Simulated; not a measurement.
The numbers below are computed, except where a source is named.
Species: Md3+. Configuration: [Rn] 5f12 (the NIST ground configuration).

Code: a radial shooting solver on a logarithmic mesh with Libxc functionals. Model: Dirac Kohn-Sham, PBEsol, spin-unpolarised, spherical densities, finite nucleus; open shells are shared between the two j in proportion to 2j + 1; Fermi nuclear charge, rms radius 5.89 fm (estimated from 0.836 A^(1/3) + 0.57 fm).

Energy parts (eV):
part                       energy
total                  -974197.31
kinetic                1262723.51
electron-nucleus      -2577299.14
Hartree                 355688.19
exchange-correlation    -15309.86

Orbitals (lengths in bohr, moments of r in powers of bohr; r(max) is where P^2 peaks):
| orbital | occ. | eigenvalue (eV) | r(max) | <1/r> | small-component weight |
|---|---|---|---|---|---|
| 1s1/2 | 2 | -145750.1 | 0.006781 | 146.3 | 1.59e-01 |
| 2s1/2 | 2 | -28262.99 | 0.04185 | 37.88 | 3.82e-02 |
| 2p1/2 | 2 | -27392.44 | 0.02891 | 37.98 | 3.85e-02 |
| 2p3/2 | 4 | -21237.37 | 0.03910 | 25.41 | 3.11e-02 |
| 3s1/2 | 2 | -7360.703 | 0.1189 | 13.61 | 1.33e-02 |
| 3p1/2 | 2 | -6951.272 | 0.1092 | 13.55 | 1.33e-02 |
| 3p3/2 | 4 | -5498.908 | 0.1292 | 10.20 | 1.11e-02 |
| 3d3/2 | 4 | -4853.493 | 0.09855 | 10.11 | 1.10e-02 |
| 3d5/2 | 6 | -4576.544 | 0.1037 | 9.508 | 1.05e-02 |
| 4s1/2 | 2 | -1993.049 | 0.2634 | 5.838 | 5.00e-03 |
| 4p1/2 | 2 | -1801.002 | 0.2583 | 5.737 | 4.91e-03 |
| 4p3/2 | 4 | -1404.875 | 0.2960 | 4.592 | 4.07e-03 |
| 4d3/2 | 4 | -1101.556 | 0.2824 | 4.421 | 3.85e-03 |
| 4d5/2 | 6 | -1031.628 | 0.2928 | 4.208 | 3.66e-03 |
| 4f5/2 | 6 | -631.7791 | 0.2437 | 3.973 | 3.31e-03 |
| 4f7/2 | 8 | -612.2343 | 0.2481 | 3.894 | 3.23e-03 |
| 5s1/2 | 2 | -482.4688 | 0.5344 | 2.658 | 1.75e-03 |
| 5p1/2 | 2 | -402.3230 | 0.5443 | 2.549 | 1.65e-03 |
| 5p3/2 | 4 | -298.5333 | 0.6190 | 2.107 | 1.33e-03 |
| 5d3/2 | 4 | -181.1338 | 0.6535 | 1.889 | 1.11e-03 |
| 5d5/2 | 6 | -165.8092 | 0.6767 | 1.803 | 1.04e-03 |
| 6s1/2 | 2 | -91.1776 | 1.116 | 1.110 | 4.30e-04 |
| 6p1/2 | 2 | -66.8094 | 1.203 | 0.9922 | 3.50e-04 |
| 6p3/2 | 4 | -50.1144 | 1.415 | 0.8069 | 2.46e-04 |
| 5f5/2 | 5.14286 | -36.7558 | 0.7929 | 1.303 | 5.79e-04 |
| 5f7/2 | 6.85714 | -34.4822 | 0.8097 | 1.264 | 5.50e-04 |
| 7s1/2 | 0 | -24.6487 | 2.644 | 0.4398 | 8.02e-05 |
| 6d3/2 | 0 | -24.2350 | 1.858 | 0.5669 | 1.19e-04 |
| 6d5/2 | 0 | -23.0411 | 1.949 | 0.5388 | 1.08e-04 |

The highest occupied level is 5f7/2 at -34.482 eV. Summed over all electrons, <r^2> = 47.60 bohr^2, which gives a Langevin (diamagnetic) susceptibility term of -37.7 x 10^-6 cm^3/mol. The electron density at the nucleus is 1.326e+07 e/bohr^3.

Run time: the run behind this took 0.2 s of wall time on one thread (processor not recorded).
